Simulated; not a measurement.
Consider the substitution at a C–B bond: `C=CBCI` + acetic acid → `C=COC(C)=O` + `BCI`.

Gas-phase electronic energies from the program, PBE0-D4/def2-TZVP geometries. CCSD(T)/CBS adds triple-zeta CCSD(T) − MP2 to the extrapolated MP2 energy (def2 sets, frozen cores). Functionals use def2-TZVPP. def2 core potentials past Kr. For I outer-core shells are correlated without core-valence functions, which leaves a few kJ/mol of doubt a bond. Each species was taken in one conformer, which may not be the lowest. Close contacts that the SMILES don't draw, and that count in the energies: I···B 2.67 Å in `C=CBCI`; I···B 2.50 Å in `BCI`.

(1) Is it downhill or uphill in electronic energy at CCSD(T)/CBS, and by how much? (Estimate.)

(2) What do these levels give: BLYP-D4, r2SCAN0-D4, BHLYP-D4, r2SCAN, HF/def2-TZVPP, CCSD/def2-TZVPP? (Best estimate.)

Largest T1 diagnostic among the species: 0.015.

## Answers

(1) Computed: Uphill: ΔE = +86.6 kJ/mol.

(2) The program gave: BLYP-D4 80.3, r2SCAN0-D4 82.8, BHLYP-D4 86.2, r2SCAN 79.4, HF/def2-TZVPP 87.5, CCSD/def2-TZVPP 86.8 kJ/mol.

Leaving LDA and LC-ωPBE aside and taking each functional with its dispersion term where it has one, the values, not all of them listed here, spread over 7.6 kJ/mol, from PBE-D4 to BHLYP-D4. LDA lies −7.2 kJ/mol from PBE without D4. At CCSD(T), def2-SVP lies −5.3 kJ/mol from the extrapolated value and def2-TZVPP −1.4 kJ/mol. From PBE to PBE0 (25 % exact exchange), in def2-TZVPP and without D4, ΔE moves by +3.8 kJ/mol.

Wall times of runs on species here (7 to 12 atoms): BLYP-D4/def2-TZVPP single point (4 runs), 0.9 to 2.3 s each; LC-wPBE/def2-TZVPP single point (3 runs), 2.1 to 2.7 s each; CCSD(T)/def2-SVP single point (4 runs), 1.3 to 10 s each; PBE0-D4/def2-TZVP vibrational analysis (4 runs), 43 s to 3.3 min each. They ran on 2 to 4 threads of various Arm Neoverse and Intel Xeon processors (where recorded). Some hosts were shared with other jobs. The program was a development build.
